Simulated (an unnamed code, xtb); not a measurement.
**Ligand exchange: HI + CH2F2O → H2O + CHF2I**

Species: HI (hydrogen iodide), singlet; CH2F2O `OC(F)F`, singlet; H2O (water) `O`, singlet; CHF2I (difluoroiodomethane) `FC(F)I`, singlet. The partners trade I for OH: H–I and C–OH bonds give way to H–OH and C–I.

Shapes, held fixed at every level: PBE0-D4/def2-TZVP. Flexible molecules stand in one conformer, not always the lowest. Programs: unnamed code, xtb 6.7.1. The zero-point and thermal change to 298 K, harmonic and unscaled (PBE0-D4/def2-TZVP), is +4.5 kJ/mol.

Q: Estimate ΔH(298 K) of this reaction.

A: The highest level, CCSD(T)/def2-TZVPP, gives ΔH(298 K) = +54.6 kJ/mol; the levels span +47.4 to +107.3. The column of differences is taken from that level and isn't an error. No measured value is set beside it here. For atoms past krypton def2 sets carry core potentials with scalar relativity. Outer-core shells of I are correlated, in sets that cover them unevenly.

```csv
level,kind,ΔH(298 K) (kJ/mol),less CCSD(T)/def2-TZVPP
GFN1-xTB,semi-empirical,+107.3,+52.7
HF/def2-TZVPP,Hartree–Fock,+79.5,+24.9
r2SCAN0-D4/def2-TZVPP,global hybrid,+56.5,+1.9
wB97M-V/def2-TZVPP,range-separated hybrid,+54.6,0.0
B2PLYP/def2-TZVPP,double hybrid,+51.5,-3.1
MP2/def2-SVP,perturbation theory,+88.2,+33.6
MP2/def2-TZVPP,perturbation theory,+47.4,-7.2
CCSD/def2-SVP,coupled cluster or CI,+94.7,+40.1
CCSD(T)/def2-TZVPP,coupled cluster or CI,+54.6,0.0
```

Time and hardware: various Intel Xeon processors (where recorded). PBE0-D4/def2-TZVP vibrational analysis in the unnamed code (4 runs, 2 to 6 atoms), 0.8 to 48 s each on 2 threads. The times give a sense of scale. Some hosts were shared, and the unnamed code was a development build.
